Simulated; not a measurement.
`C[O][Ga]([NH2])[F]` + `F[C@H]1[SiH2][C@@H]1Cl` → `C[O][Ga]([NH2])[Cl]` + `F[C@H]1[SiH2][C@@H]1F`  (redistribution)

Calculated with an electronic-structure code (gas phase, PBE0-D4/def2-TZVP geometries, no zero-point term in ΔE). CCSD(T)/CBS is the MP2 limit (def2-TZVPP, def2-QZVPP) plus CCSD(T) − MP2 in def2-TZVPP, frozen cores. For Ga outer-core shells are correlated without core-valence functions, which leaves a few kJ/mol of doubt a bond. Scalar relativity is left out up to krypton. Each species was taken in one conformer, which may not be the lowest.

| level | ΔE (eV) |
| --- | --- |
| MP2/def2-TZVPP | 0.08 |
| SCS-MP2/def2-TZVPP | 0.06 |
| CCSD/def2-TZVPP | -0.02 |
| CCSD(T)/def2-TZVPP | -0.01 |

Q: What does CCSD(T)/CBS give? (Best estimate.)

A: the program gave: 0.00 eV. The listed levels differ from it by 0.08, 0.06, -0.02, -0.01 eV.

Largest T1 diagnostic among the species: 0.013.

In def2-TZVPP, CCSD(T) changes the Hartree–Fock value by +0.13 eV (the triples alone add +0.01 eV) and MP2 changes it by +0.22 eV.

CCSD(T)/CBS has its own doubt, a few kJ/mol and more with outer-core shells, so smaller differences from it don't rank the levels.

Wall times of runs on species here (9 to 10 atoms): PBE0-D4/def2-TZVPP single point (4 runs), 3.1 to 7.5 s each; PBE0-D4/def2-TZVP vibrational analysis (2 runs), 2 to 3.2 min each. They ran on 2 to 4 threads of various AMD EPYC, Arm Neoverse and Intel Xeon processors (where recorded). Some hosts were shared, and the program was a development build.
